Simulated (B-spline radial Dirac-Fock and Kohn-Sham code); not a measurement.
The L2 (2p1/2) level from Rn to Cf

Method: ΔSCF Dirac-Fock with Breit, self-energy and vacuum polarisation, finite nucleus, configuration average. Computed with a B-spline atomic structure program. Free neutral atoms, energies in eV. Correlation and solid-state effects are left out. Relaxation, Breit and QED are contributions to the binding energy. "Screened" places the removed electron in the lowest shell with room, a model of an edge from the Fermi level; tabulated edges (Elam, Ravel and Sieber 2002) are for the standard state, and for monatomic gases they compare with the unscreened value. A dash: no value, or a hole state left out as unreliable.

```tsv
Z	element	binding	relaxation	Breit	QED	screened	tabulated edge
86	Rn	17336.5	-65.5	-75.16	-1.53	17332.9	17337
87	Fr	17907.1	-66.0	-78.66	-1.75	17902.7	17907
88	Ra	18491.7	-66.4	-82.30	-2.00	18488.2	18484
89	Ac	19089.3	-67.1	-86.09	-2.28	19084.0	19083
90	Th	19701.3	-67.7	-90.02	-2.58	19695.1	19693
91	Pa	20318.0	-69.2	-94.13	-2.91	20312.6	20314
92	U	20954.4	-70.2	-98.39	-3.27	20949.0	20948
93	Np	21606.5	-71.1	-102.81	-3.66	21601.0	21600
94	Pu	22269.2	-72.5	-107.42	-4.09	22264.7	22266
95	Am	22953.6	-73.4	-112.19	-4.55	22949.2	22952
96	Cm	23660.7	-73.8	-117.15	-5.04	23655.4	23651
97	Bk	24374.5	-75.1	-122.32	-5.58	24370.2	24371
98	Cf	25112.1	-76.0	-127.69	-6.17	25107.9	25108
```

Question: With what power of Z do the binding energy and the Breit term grow over this range?

Answer: Between the end points the binding energy grows as Z^2.84 and the Breit term as Z^4.06.
